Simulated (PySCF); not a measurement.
**C₆ coefficients of unlike pairs at PBE0**

Calculated with PySCF 2.14 from the dipole response of each species, C₆(A,B) = (3/π) ∫ α_A(iu) α_B(iu) du, in atomic units, from isotropic polarisabilities. For ions this is the dispersion term alone; charge-induced terms of lower order in 1/R come first.

| species | configuration | basis | relativity | α (bohr³) | C₆ (like pair) |
| --- | --- | --- | --- | --- | --- |
| Rn(3+) | [Xe] 4f14 5d10 6s2 6p3 (4S) | aug-cc-pV5Z-PP with ECP60MDF (8s8p6d4f3g2h) | core potential | 11.03 | 78.79 |
| In(2+) | [Kr] 4d10 5s1 (2S) | aug-cc-pV5Z-PP with ECP28MDF (8s8p6d4f3g2h) | core potential | 13.86 | 63.80 |
| Pb(3+) | [Xe] 4f14 5d10 6s1 (2S) | aug-cc-pwCVTZ-PP with ECP60MDF (8s7p6d4f1g) | core potential | 8.736 | 48.69 |
| Hg | [Xe] 4f14 5d10 6s2 (1S) | aug-cc-pVTZ-PP with ECP60MDF (6s6p5d3f2g) | core potential | 36.74 | 358.4 |

Problem. Estimate C₆ for Hg with Pb(3+).

Solution. The integral gives 123.6. The combination rule 2 C_A C_B / (C_A α_B/α_A + C_B α_A/α_B) gives 120.4 and the geometric mean 132.1.

No spin-orbit coupling is included, so Rn(3+), close to jj coupling, stand for model states.

The other pairs:

```tsv
pair	C₆
Pb(3+), In(2+)	54.07
In(2+), Rn(3+)	69.13
Hg, In(2+)	150.2
Pb(3+), Rn(3+)	61.73
Hg, Rn(3+)	158.9
```
